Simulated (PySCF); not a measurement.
# C₆ coefficients of unlike pairs at PBE

Calculated with PySCF 2.14 from the dipole response of each species, C₆(A,B) = (3/π) ∫ α_A(iu) α_B(iu) du, in atomic units, from isotropic polarisabilities. For ions this is the dispersion term alone; charge-induced terms of lower order in 1/R come first.

| species | configuration | basis | relativity | α (bohr³) | C₆ (like pair) |
| --- | --- | --- | --- | --- | --- |
| Cu⁺ | [Ar] 3d10 (1S) | aug-cc-pVQZ-PP with ECP10MDF (7s7p6d4f3g2h) | core potential | 7.751 | 25.71 |
| Ar | [Ar] (1S) | dyall-av3z (19s12p3d2f) | none | 11.35 | 67.34 |
| Be⁺ | [He] 2s1 (2S) | aug-cc-pVDZ (4s3p2d) | none | 22.07 | 59.60 |
| At | [Xe] 4f14 5d10 6s2 6p5 (2P) | def2-QZVPPD with the def2 core potential (60 electrons) (8s7p5d4f1g) | core potential | 41.92 | 521.6 |

Question: Estimate C₆ for Be⁺ with Cu⁺.

Answer: The integral gives 31.55. The combination rule 2 C_A C_B / (C_A α_B/α_A + C_B α_A/α_B) gives 32.56 and the geometric mean 39.15.

No spin-orbit coupling is included.

The other pairs:

```tsv
pair	C₆
At, Cu⁺	112.5
At, Ar	182.5
At, Be⁺	159.3
Be⁺, Ar	50.12
Ar, Cu⁺	41.15
```
